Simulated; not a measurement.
Fr3+, 84 electrons, occupied as [Xe] 4f14 5d9.5 6s2 6p4 7s0.5 (fractional occupations, a model configuration).

Calculated with a radial shooting solver on a logarithmic mesh with Libxc functionals: Dirac Kohn-Sham, PBE, spin-unpolarised, spherical densities, point nucleus; open shells fill j = l - 1/2 first.

Energy parts (hartree):
part                       energy
total                 -24325.5381
kinetic                29028.2731
electron-nucleus      -62040.1470
Hartree                 9118.1618
exchange-correlation    -431.8260

Orbitals (lengths in bohr, moments of r in powers of bohr; <r^-3> diverges for s and p1/2; r(max) is where P^2 peaks):
| orbital | occ. | eigenvalue (hartree) | r(max) | <r> | <r^-3> | small-component weight |
|---|---|---|---|---|---|---|
| 1s1/2 | 2 | -3720.700 | 0.008939 | 0.01479 | - | 1.12e-01 |
| 2s1/2 | 2 | -680.9595 | 0.05273 | 0.06144 | - | 2.61e-02 |
| 2p1/2 | 2 | -655.2971 | 0.03815 | 0.05011 | - | 2.62e-02 |
| 2p3/2 | 4 | -548.3476 | 0.04646 | 0.05967 | 28870 | 2.26e-02 |
| 3s1/2 | 2 | -168.8663 | 0.1485 | 0.1598 | - | 8.88e-03 |
| 3p1/2 | 2 | -157.2608 | 0.1380 | 0.1506 | - | 8.83e-03 |
| 3p3/2 | 4 | -132.9909 | 0.1546 | 0.1679 | 6990 | 7.78e-03 |
| 3d3/2 | 4 | -114.3062 | 0.1195 | 0.1453 | 1236 | 7.67e-03 |
| 3d5/2 | 6 | -109.2513 | 0.1239 | 0.1505 | 980.7 | 7.40e-03 |
| 4s1/2 | 2 | -41.78014 | 0.3320 | 0.3499 | - | 3.14e-03 |
| 4p1/2 | 2 | -36.65153 | 0.3287 | 0.3495 | - | 3.04e-03 |
| 4p3/2 | 4 | -30.51111 | 0.3617 | 0.3849 | 1782 | 2.64e-03 |
| 4d3/2 | 4 | -22.25506 | 0.3509 | 0.3849 | 291.1 | 2.43e-03 |
| 4d5/2 | 6 | -21.11303 | 0.3606 | 0.3959 | 225.2 | 2.33e-03 |
| 4f5/2 | 6 | -10.32074 | 0.3121 | 0.3942 | 52.94 | 1.98e-03 |
| 4f7/2 | 8 | -10.04055 | 0.3165 | 0.3999 | 49.88 | 1.94e-03 |
| 5s1/2 | 2 | -9.32510 | 0.7044 | 0.7492 | - | 9.36e-04 |
| 5p1/2 | 2 | -7.44076 | 0.7306 | 0.7874 | - | 8.47e-04 |
| 5p3/2 | 4 | -6.11688 | 0.8033 | 0.8687 | 381.8 | 7.16e-04 |
| 5d3/2 | 4 | -3.39314 | 0.8900 | 1.006 | 48.49 | 5.34e-04 |
| 5d5/2 | 5.5 | -3.20638 | 0.9154 | 1.037 | 36.98 | 5.06e-04 |
| 6s1/2 | 2 | -2.09953 | 1.549 | 1.687 | - | 2.15e-04 |
| 6p1/2 | 2 | -1.58561 | 1.710 | 1.892 | - | 1.71e-04 |
| 6p3/2 | 2 | -1.37166 | 1.895 | 2.095 | 61.18 | 1.41e-04 |
| 6d3/2 | 0 | -0.76671 | 2.496 | 2.845 | 5.470 | 7.78e-05 |
| 6d5/2 | 0 | -0.74561 | 2.570 | 2.921 | 4.223 | 7.44e-05 |
| 7s1/2 | 0.5 | -0.73732 | 3.442 | 3.647 | - | 5.52e-05 |
| 7p1/2 | 0 | -0.59526 | 3.938 | 4.161 | - | 4.39e-05 |
| 7p3/2 | 0 | -0.54680 | 4.288 | 4.487 | 14.42 | 3.90e-05 |

The highest occupied level is 7s1/2 at -20.063 eV. The configuration is held as typed, so some empty levels lie below it. Summed over all electrons, <r^2> = 55.07 bohr^2, which gives a Langevin (diamagnetic) susceptibility term of -43.6 x 10^-6 cm^3/mol. The density falls to 0.001 e/bohr^3 at r = 4.14 bohr.

Cost: the calculation behind this took 0.29 s (wall time) on one thread (processor not recorded).
